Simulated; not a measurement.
Results of a calculation; reference values are marked as such.
The calcium ion Ca2+, 18 electrons, occupied as [Ne] 3p6 4s2 (not the ground configuration). Level of theory: scalar-relativistic Kohn-Sham, OLYP, spin-unpolarised, spherical densities, point nucleus (a radial shooting solver on a logarithmic mesh with Libxc functionals).

X-ray form factor f0, the Fourier transform of the density (f0(0) = 18):

| sin(theta)/lambda (1/angstrom) | f0 (electrons) |
|---|---|
| 0.05 | 17.486 |
| 0.1 | 16.222 |
| 0.15 | 14.745 |
| 0.2 | 13.406 |
| 0.25 | 12.275 |
| 0.3 | 11.298 |
| 0.4 | 9.651 |
| 0.5 | 8.385 |
| 0.6 | 7.474 |
| 0.8 | 6.227 |
| 1 | 5.181 |
| 1.25 | 3.985 |
| 1.5 | 3.033 |
| 2 | 1.919 |

Time and hardware: the calculation behind this needed 0.05 s of wall time on one thread (processor not recorded).
